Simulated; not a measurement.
Reactions of AlH$_{8}$NSi$_{2}$, SMILES `N[SiH]([AlH2])[SiH3]`.

Program: an electronic-structure code. Geometries: PBE0-D4/def2-TZVP. ΔE: electronic, gas phase. CCSD(T)/CBS adds triple-zeta CCSD(T) − MP2 to the extrapolated MP2 energy (def2 sets, frozen cores). This one scheme is used for every species. Double bonds are as drawn, so ΔE can hold a change between cis and trans. Functionals use def2-TZVPP. For Br, Ga, Ge, Se outer-core shells are correlated without core-valence functions, which leaves a few kJ/mol of doubt a bond. Scalar relativity is left out up to krypton. One conformer a species, not always the lowest. Close contacts that the SMILES don't draw, and that count in the energies: H···Al 1.95 Å in `CB[NH][AlH2]`.

| reaction | HF/CBS(def2) (kcal/mol) | B2PLYP (kcal/mol) | PBE-D4 (kcal/mol) | CCSD/CBS(def2) (kcal/mol) |
| --- | --- | --- | --- | --- |
| `N[SiH]([AlH2])[SiH3]` + `CBN` → `CB[NH][AlH2]` + `N[SiH2][SiH3]` | -19.8 | -19.7 | -15.8 | -19.8 |
| `N[SiH]([AlH2])[SiH3]` + `N=[C]1[CH2][GeH2]1` → `[SiH3]/N=[C]1/[CH2][GeH2]1` + `N[SiH2][AlH2]` | -16.2 | -14.1 | -8.7 | -12.6 |
| `N[SiH]([AlH2])[SiH3]` + `[GeH3][CH2]CBr` → `[AlH2][CH2][CH2][GeH3]` + `N[SiH]([SiH3])Br` | -37.4 | -35.5 | -31.7 | -36.2 |
| `N[SiH]([AlH2])[SiH3]` + H₂ → `N[SiH2][SiH3]` + `[AlH3]` | -13.5 | -6.9 | -0.6 | -6.3 |
| `N[SiH]([AlH2])[SiH3]` + `CC(N)=S` → `NC([SiH3])=S` + `C[SiH](N)[AlH2]` | -3.5 | -4.6 | -1.5 | -4.0 |
| `N[SiH]([AlH2])[SiH3]` + `[NH2][AlH][Br]` → `N[Si](N)([AlH2])[SiH3]` + `[AlH2][Br]` | 12.1 | 12.8 | 11.7 | 12.1 |
| `N[SiH]([AlH2])[SiH3]` + `[SiH3][O][Ga]([Cl])[Cl]` → `[AlH2][SiH]([SiH3])O[SiH3]` + `[NH2][Ga]([Cl])[Cl]` | -10.0 | -9.1 | -8.4 | -10.4 |
| `N[SiH]([AlH2])[SiH3]` + `CCS` → `CCS[SiH3]` + `N[SiH2][AlH2]` | -15.9 | -13.6 | -9.9 | -13.6 |
| `N[SiH]([AlH2])[SiH3]` + `C/N=C/[SeH]` → `C/N=C\[Se][AlH2]` + `N[SiH2][SiH3]` | -30.6 | -30.4 | -27.3 | -30.7 |
| `N[SiH]([AlH2])[SiH3]` + `CC1CO1` → `[SiH3]C1CO1` + `C[SiH](N)[AlH2]` | -3.2 | -3.0 | 0.6 | -2.8 |

(1) Give the CCSD(T)/CBS values in the same order. (Estimate.)

Largest T1 diagnostic: 0.018, for `NC([SiH3])=S`.

## Answers

(1) The program gave: -19.9, -12.5, -35.7, -4.8, -4.2, 12.0, -10.0, -13.3, -31.1, -2.6 kcal/mol.

Wall-clock times of runs on species here (2 to 14 atoms): PBE-D4/def2-TZVPP single point (27 runs), 0.1 to 6 s each on 2 to 4 threads; PBE0-D4/def2-TZVPP single point (27 runs), 0.05 to 7.5 s each on 2 to 4 threads; PBE0-D4/def2-TZVP relaxation (27 runs), 0.15 s to 2.1 min each on 2 to 4 threads, plus one NVIDIA H100 GPU for one of the runs; CCSD(T)/def2-TZVPP single point (27 runs), 0.1 s to 19 min each on 2 to 4 threads, plus one NVIDIA H100 GPU for 3 of the runs; PBE0-D4/def2-TZVP vibrational analysis (18 runs), 0.15 s to 6.6 min each on 2 to 4 threads. They ran on various AMD EPYC, Arm Neoverse and Intel Xeon processors (where recorded). Some hosts and some GPUs were shared, and the program was a development build.
